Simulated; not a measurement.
`C[Si](Cl)(Cl)I` + `NC(N)O` → `COC(N)N` + `Cl[SiH](Cl)I`  (substitution at a C–Si bond)

Calculated with an electronic-structure code (gas phase, PBE0-D4/def2-TZVP geometries, no zero-point term in ΔE). CCSD(T)/CBS adds triple-zeta CCSD(T) − MP2 to the extrapolated MP2 energy (def2 sets, frozen cores). Elements past krypton have def2 core potentials. For I outer-core shells are correlated without core-valence functions, which leaves a few kJ/mol of doubt a bond. Each species was taken in one conformer, which may not be the lowest.

| species | MP2/def2-QZVPP energy (Eh) |
| --- | --- |
| `C[Si](Cl)(Cl)I` | -1545.86628 |
| `NC(N)O` | -226.13360 |
| `COC(N)N` | -265.35174 |
| `Cl[SiH](Cl)I` | -1506.60697 |

(1) Work out ΔE.

Largest T1 diagnostic among the species: 0.010.

## Answers

(1) ΔE = (-265.35174) + (-1506.60697) − (-1545.86628) − (-226.13360) = 0.04117 Eh = +1.12 eV. CCSD(T)/CBS gives +1.05 eV.

In def2-TZVPP, CCSD(T) changes the Hartree–Fock value by +0.13 eV (the triples alone add +0.01 eV) and MP2 changes it by +0.23 eV. The D4 term adds +0.05 eV with B3LYP and +0.03 eV with PBE0; it sums over pairs of atoms, weighted by their polarisabilities, and B3LYP, whose exchange is more repulsive, gets the larger term.

B3LYP here is the variant with VWN-RPA as its local correlation; programs differ in this.

Wall-clock times of runs on species here (5 to 13 atoms): PBE0-D4/def2-TZVPP single point (4 runs), 1.9 to 4.3 s each; CCSD(T)/def2-TZVPP single point (4 runs), 32 s to 1.9 min each. They ran on 2 to 4 threads of various AMD EPYC and Intel Xeon processors (where recorded). Some hosts were shared, and the program was a development build.
